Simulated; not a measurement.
## Nudged elastic band run: F3H5OSi2

input.yaml

```yaml
crystal:
  periodic: [false, false, false]
  atoms:
    - { symbol: Si, position_ang: [-0.242894, 0.084429, -0.021134] }
    - { symbol: O, position_ang: [-0.364752, -0.413439, 1.523229] }
    - { symbol: Si, position_ang: [-1.409739, -0.348552, 2.835323] }
    - { symbol: H, position_ang: [-2.76507, -0.732132, 2.398013] }
    - { symbol: H, position_ang: [-0.891042, -1.302305, 3.832028] }
    - { symbol: H, position_ang: [-1.412387, 1.021991, 3.379958] }
    - { symbol: H, position_ang: [1.108336, 0.467465, -0.376598] }
    - { symbol: F, position_ang: [-1.237457, 1.318047, -0.205813] }
    - { symbol: F, position_ang: [-0.771383, -1.064549, -0.983566] }
    - { symbol: F, position_ang: [1.928885, -1.963257, 1.423107] }
    - { symbol: H, position_ang: [1.182501, -1.552599, 1.731654] }
basis:
  gaussian: { orbitals: def2-SVP }
hamiltonian:
  xc: hf
neb:
  order_check: false
  images: 7
  f_tol: 0.05
  max_iterations: 60
  final_atoms:
    - { symbol: Si, position_ang: [0.2315753, -0.22993339, -0.48164516] }
    - { symbol: O, position_ang: [0.00475545, -0.73977426, 2.25515854] }
    - { symbol: Si, position_ang: [-1.28452492, -0.30636853, 3.21833787] }
    - { symbol: H, position_ang: [-2.47651722, -1.12551658, 2.9112843] }
    - { symbol: H, position_ang: [-0.93428891, -0.49677953, 4.64558374] }
    - { symbol: H, position_ang: [-1.5476426, 1.11741117, 2.94699942] }
    - { symbol: H, position_ang: [1.05838709, 0.74562439, 0.18852589] }
    - { symbol: F, position_ang: [-1.31884947, -0.08303106, -0.1710426] }
    - { symbol: F, position_ang: [0.36695193, -0.01160118, -2.05216635] }
    - { symbol: F, position_ang: [0.67680175, -1.735443, -0.23388855] }
    - { symbol: H, position_ang: [0.3483496, -1.61948902, 2.30905389] }
  initial_path:
    images:
      - { positions_ang: [[-0.242894, 0.084429, -0.021134], [-0.364752, -0.413439, 1.523229], [-1.409739, -0.348552, 2.835323], [-2.76507, -0.732132, 2.398013], [-0.891042, -1.302305, 3.832028], [-1.412387, 1.021991, 3.379958], [1.108336, 0.467465, -0.376598], [-1.237457, 1.318047, -0.205813], [-0.771383, -1.064549, -0.983566], [1.928885, -1.963257, 1.423107], [1.182501, -1.552599, 1.731654]] }
      - { positions_ang: [[-0.17947865, 0.07105897, -0.01266284], [-0.26966531, -0.31924517, 1.6528264], [-1.38489364, -0.36857969, 2.87545417], [-2.64013821, -0.84992393, 2.35067952], [-0.88572673, -1.28165018, 3.90931908], [-1.54677525, 0.96546639, 3.40199796], [1.17763896, 0.35025821, -0.40196562], [-1.10136441, 1.33124597, -0.2720392], [-0.77472665, -1.1036382, -0.87689209], [1.68292468, -1.85241557, 1.20612477], [1.0472032, -1.4274778, 1.70335885]] }
      - { positions_ang: [[-0.1160633, 0.05768894, -0.00419168], [-0.17457862, -0.22505133, 1.7824238], [-1.36004827, -0.38860738, 2.91558534], [-2.51520642, -0.96771585, 2.30334605], [-0.88041145, -1.26099535, 3.98661017], [-1.6811635, 0.90894177, 3.42403792], [1.24694192, 0.23305142, -0.42733325], [-0.96527183, 1.34444494, -0.3382654], [-0.7780703, -1.1427274, -0.77021818], [1.43696436, -1.74157414, 0.98914254], [0.9119054, -1.30235661, 1.6750637]] }
      - { positions_ang: [[-0.05264795, 0.0443189, 0.00427947], [-0.07949192, -0.1308575, 1.9120212], [-1.33520291, -0.40863507, 2.95571651], [-2.39027463, -1.08550778, 2.25601257], [-0.87509618, -1.24034053, 4.06390125], [-1.81555175, 0.85241716, 3.44607787], [1.31624489, 0.11584462, -0.45270087], [-0.82917924, 1.35764391, -0.40449159], [-0.78141395, -1.18181659, -0.66354427], [1.19100405, -1.63073271, 0.77216031], [0.7766076, -1.17723541, 1.64676855]] }
      - { positions_ang: [[0.0107674, 0.03094887, 0.01275063], [0.01559477, -0.03666367, 2.0416186], [-1.31035754, -0.42866276, 2.99584767], [-2.26534284, -1.20329971, 2.2086791], [-0.8697809, -1.21968571, 4.14119234], [-1.94994, 0.79589255, 3.46811783], [1.38554785, -0.00136217, -0.47806849], [-0.69308666, 1.37084289, -0.47071779], [-0.78475761, -1.22090579, -0.55687036], [0.94504373, -1.51989128, 0.55517807], [0.64130979, -1.05211421, 1.6184734]] }
      - { positions_ang: [[0.06596938, -0.03427169, -0.11084832], [0.01288494, -0.21244132, 2.09500359], [-1.30389938, -0.39808921, 3.05147022], [-2.31813644, -1.18385393, 2.3843304], [-0.8859079, -1.03895916, 4.26729019], [-1.84936565, 0.8762722, 3.33783823], [1.30375766, 0.18538447, -0.3114199], [-0.84952736, 1.0073744, -0.39579899], [-0.49683022, -0.91857964, -0.93069436], [0.87798323, -1.57377921, 0.35791142], [0.56806975, -1.19395791, 1.79111852]] }
      - { positions_ang: [[0.12117135, -0.09949226, -0.23444726], [0.01017511, -0.38821896, 2.14838857], [-1.29744123, -0.36751565, 3.10709277], [-2.37093003, -1.16440815, 2.5599817], [-0.90203491, -0.85823262, 4.39338804], [-1.7487913, 0.95665186, 3.20755863], [1.22196747, 0.37213111, -0.1447713], [-1.00596806, 0.64390591, -0.32088019], [-0.20890284, -0.61625349, -1.30451835], [0.81092274, -1.62766714, 0.16064476], [0.4948297, -1.33580161, 1.96376364]] }
      - { positions_ang: [[0.17637333, -0.16471282, -0.35804621], [0.00746528, -0.56399661, 2.20177355], [-1.29098307, -0.33694209, 3.16271532], [-2.42372363, -1.14496236, 2.735633], [-0.91816191, -0.67750608, 4.51948589], [-1.64821695, 1.03703151, 3.07727902], [1.14017728, 0.55887775, 0.0218773], [-1.16240877, 0.28043742, -0.2459614], [0.07902455, -0.31392733, -1.67834235], [0.74386224, -1.68155507, -0.03662189], [0.42158965, -1.47764532, 2.13640876]] }
      - { positions_ang: [[0.2315753, -0.22993339, -0.48164516], [0.00475545, -0.73977426, 2.25515854], [-1.28452492, -0.30636853, 3.21833787], [-2.47651722, -1.12551658, 2.9112843], [-0.93428891, -0.49677953, 4.64558374], [-1.5476426, 1.11741117, 2.94699942], [1.05838709, 0.74562439, 0.18852589], [-1.31884947, -0.08303106, -0.1710426], [0.36695193, -0.01160118, -2.05216635], [0.67680175, -1.735443, -0.23388855], [0.3483496, -1.61948902, 2.30905389]] }
```

Launched with:

```bash
$ dft run input.yaml --threads 2 --pin off --max-ram 3072MiB --backend cpu --events-out ev --progress --plain --runs-dir out
```

Output, in part (warnings, iteration lines, the closing report on the highest movable image, with atoms numbered from 0):

```
NEB end point (image 0): max|allowed force component| = 2.997e-2 eV/Å (the criterion of neb.relax_end_points is 1.000e-2)
NEB end point (image 8): max|allowed force component| = 2.813e-2 eV/Å (the criterion of neb.relax_end_points is 1.000e-2)
NEB iter   1: max|band force component| = 3.923e1 eV/Å  barrier→ = 11.5106 eV  barrier← = 11.6684 eV  Δτ_max = 0.2000 Å  (288 SCF iters)
NEB iter   2: max|band force component| = 1.329e1 eV/Å  barrier→ = 3.2372 eV  barrier← = 3.3950 eV  Δτ_max = 0.2000 Å  (199 SCF iters)
NEB iter   3: max|band force component| = 6.514e0 eV/Å  barrier→ = 1.4873 eV  barrier← = 1.6451 eV  Δτ_max = 0.1997 Å  (195 SCF iters)
NEB iter   4: max|band force component| = 2.021e0 eV/Å  barrier→ = 1.4189 eV  barrier← = 1.5767 eV  Δτ_max = 0.1991 Å  (207 SCF iters)
NEB iter   5: max|band force component| = 6.930e-1 eV/Å  barrier→ = 1.3158 eV  barrier← = 1.4736 eV  Δτ_max = 0.2000 Å  (210 SCF iters)
NEB iter   6: max|band force component| = 7.335e-1 eV/Å  barrier→ = 1.2146 eV  barrier← = 1.3724 eV  Δτ_max = 0.0983 Å  (205 SCF iters)
NEB iter   7: max|band force component| = 5.237e-1 eV/Å  barrier→ = 1.1724 eV  barrier← = 1.3302 eV  Δτ_max = 0.1013 Å  (201 SCF iters)
NEB iter   8: max|band force component| = 1.007e0 eV/Å  barrier→ = 1.0283 eV  barrier← = 1.1861 eV  Δτ_max = 0.0507 Å  (207 SCF iters)
NEB iter   9: max|band force component| = 6.711e-1 eV/Å  barrier→ = 0.9255 eV  barrier← = 1.0833 eV  Δτ_max = 0.0502 Å  (215 SCF iters)
NEB iter  10: max|band force component| = 6.447e-1 eV/Å  barrier→ = 0.8527 eV  barrier← = 1.0105 eV  CI = image 4  Δτ_max = 0.1007 Å  (215 SCF iters)
NEB iter  11: max|band force component| = 8.745e-1 eV/Å  barrier→ = 1.0476 eV  barrier← = 1.2054 eV  CI = image 4  Δτ_max = 0.1741 Å  (212 SCF iters)
NEB iter  12: max|band force component| = 5.065e-1 eV/Å  barrier→ = 1.2137 eV  barrier← = 1.3715 eV  CI = image 4  Δτ_max = 0.1119 Å  (219 SCF iters)
NEB iter  13: max|band force component| = 8.780e-1 eV/Å  barrier→ = 1.2352 eV  barrier← = 1.3930 eV  CI = image 4  Δτ_max = 0.0556 Å  (213 SCF iters)
NEB iter  14: max|band force component| = 2.354e-1 eV/Å  barrier→ = 1.2323 eV  barrier← = 1.3901 eV  CI = image 4  Δτ_max = 0.1110 Å  (215 SCF iters)
NEB iter  15: max|band force component| = 1.762e-1 eV/Å  barrier→ = 1.2283 eV  barrier← = 1.3861 eV  CI = image 4  Δτ_max = 0.0783 Å  (220 SCF iters)
NEB iter  16: max|band force component| = 1.192e-1 eV/Å  barrier→ = 1.2197 eV  barrier← = 1.3775 eV  CI = image 4  Δτ_max = 0.1110 Å  (214 SCF iters)
NEB iter  17: max|band force component| = 1.187e-1 eV/Å  barrier→ = 1.2153 eV  barrier← = 1.3731 eV  CI = image 4  Δτ_max = 0.0894 Å  (211 SCF iters)
NEB iter  18: max|band force component| = 9.976e-2 eV/Å  barrier→ = 1.2118 eV  barrier← = 1.3696 eV  CI = image 4  Δτ_max = 0.1109 Å  (212 SCF iters)
NEB iter  19: max|band force component| = 1.143e-1 eV/Å  barrier→ = 1.2092 eV  barrier← = 1.3670 eV  CI = image 4  Δτ_max = 0.0555 Å  (223 SCF iters)
NEB iter  20: max|band force component| = 1.333e-1 eV/Å  barrier→ = 1.2074 eV  barrier← = 1.3652 eV  CI = image 4  Δτ_max = 0.0277 Å  (226 SCF iters)
NEB iter  21: max|band force component| = 8.521e-2 eV/Å  barrier→ = 1.2067 eV  barrier← = 1.3645 eV  CI = image 4  Δτ_max = 0.0278 Å  (224 SCF iters)
NEB iter  22: max|band force component| = 6.317e-2 eV/Å  barrier→ = 1.2060 eV  barrier← = 1.3639 eV  CI = image 4  Δτ_max = 0.0277 Å  (222 SCF iters)
NEB iter  23: max|band force component| = 7.924e-2 eV/Å  barrier→ = 1.2057 eV  barrier← = 1.3635 eV  CI = image 4  Δτ_max = 0.0139 Å  (227 SCF iters)
NEB iter  24: max|band force component| = 1.046e-1 eV/Å  barrier→ = 1.2055 eV  barrier← = 1.3633 eV  CI = image 4  Δτ_max = 0.0069 Å  (228 SCF iters)
NEB iter  25: max|band force component| = 7.991e-2 eV/Å  barrier→ = 1.2055 eV  barrier← = 1.3633 eV  CI = image 4  Δτ_max = 0.0069 Å  (202 SCF iters)
NEB iter  26: max|band force component| = 7.827e-2 eV/Å  barrier→ = 1.2055 eV  barrier← = 1.3633 eV  CI = image 4  Δτ_max = 0.0139 Å  (214 SCF iters)
NEB iter  27: max|band force component| = 7.584e-2 eV/Å  barrier→ = 1.2055 eV  barrier← = 1.3633 eV  CI = image 4  Δτ_max = 0.0276 Å  (223 SCF iters)
NEB iter  28: max|band force component| = 7.677e-2 eV/Å  barrier→ = 1.2055 eV  barrier← = 1.3633 eV  CI = image 4  Δτ_max = 0.0276 Å  (212 SCF iters)
NEB iter  29: max|band force component| = 7.736e-2 eV/Å  barrier→ = 1.2054 eV  barrier← = 1.3633 eV  CI = image 4  Δτ_max = 0.0276 Å  (191 SCF iters)
NEB iter  30: max|band force component| = 7.328e-2 eV/Å  barrier→ = 1.2054 eV  barrier← = 1.3632 eV  CI = image 4  Δτ_max = 0.0276 Å  (190 SCF iters)
NEB iter  31: max|band force component| = 7.987e-2 eV/Å  barrier→ = 1.2054 eV  barrier← = 1.3632 eV  CI = image 4  Δτ_max = 0.0276 Å  (178 SCF iters)
NEB iter  32: max|band force component| = 8.223e-2 eV/Å  barrier→ = 1.2054 eV  barrier← = 1.3632 eV  CI = image 4  Δτ_max = 0.0558 Å  (176 SCF iters)
NEB iter  33: max|band force component| = 7.372e-2 eV/Å  barrier→ = 1.2054 eV  barrier← = 1.3632 eV  CI = image 4  Δτ_max = 0.0558 Å  (173 SCF iters)
NEB iter  34: max|band force component| = 5.144e-2 eV/Å  barrier→ = 1.2054 eV  barrier← = 1.3632 eV  CI = image 4  Δτ_max = 0.0558 Å  (171 SCF iters)
NEB iter  35: max|band force component| = 5.563e-2 eV/Å  barrier→ = 1.2054 eV  barrier← = 1.3632 eV  CI = image 4  Δτ_max = 0.0276 Å  (166 SCF iters)
NEB iter  36: max|band force component| = 4.800e-2 eV/Å  barrier→ = 1.2054 eV  barrier← = 1.3632 eV  CI = image 4  Δτ_max = 0.0000 Å  (435 SCF iters)
Total energy: -25950.08808707 eV, -953.6481475982 hartree
Atom 0 at     0.067629    -0.180802     0.077487 Å, force     0.000031    -0.000132     0.000144 eV/Å
Atom 1 at    -0.194039    -0.666462     1.742541 Å, force     0.000031    -0.000340     0.000538 eV/Å
Atom 2 at    -1.357854    -0.344319     2.948015 Å, force    -0.000222     0.000295    -0.000238 eV/Å
Atom 3 at    -2.679493    -0.724724     2.432486 Å, force     0.000012     0.000034    -0.000021 eV/Å
Atom 4 at    -0.964125    -1.182831     4.092440 Å, force    -0.000031     0.000018     0.000022 eV/Å
Atom 5 at    -1.284939     1.084621     3.281932 Å, force     0.000012    -0.000003    -0.000022 eV/Å
Atom 6 at     1.149143     0.702442    -0.307902 Å, force     0.000000     0.000012    -0.000041 eV/Å
Atom 7 at    -1.174614     0.869433     0.116058 Å, force    -0.000082     0.000035     0.000057 eV/Å
Atom 8 at    -0.520927    -1.226869    -0.970152 Å, force    -0.000005     0.000020    -0.000039 eV/Å
Atom 9 at     1.381983    -1.473631     0.579335 Å, force    -0.000164     0.000221    -0.000048 eV/Å
Atom 10 at     0.702233    -1.341760     1.543959 Å, force     0.000417    -0.000162    -0.000351 eV/Å
Dipole moment:    -0.075611     0.076301     0.823796 e Å
```

The run converged. The profile has 2 maxima (images 4, 6) with wells between them (image 5): this band takes more than one step, which may be the mechanism or a detour left from its start path. A vibrational analysis at the climbing image gives one clearly imaginary mode, 1352i cm⁻¹: a first-order saddle point. The orbitals stay closed-shell, which can raise the energy where a bond breaks towards radicals; this wasn't checked here.

Final band (atoms are numbered from 1 in the order of the input):

```csv
image,path coordinate (Å),energy (eV),Si1–O2 (Å),F10–H11 (Å),Si1–F10 (Å)
0,0.00,0.00,1.63,0.91,3.32
1,0.48,0.00,1.63,0.91,3.13
2,0.96,0.07,1.64,0.91,2.73
3,1.44,0.46,1.67,0.94,2.27
4,1.92,1.21,1.75,1.19,1.91
5,3.27,0.36,2.08,2.12,1.63
6,4.62,0.45,1.90,2.14,1.65
7,5.97,0.15,2.45,2.25,1.60
8,7.32,-0.16,2.79,2.57,1.59
```

Run time: 5.4 min on 2 threads of Arm Neoverse V2, on a shared host, peak memory 0.26 GiB.
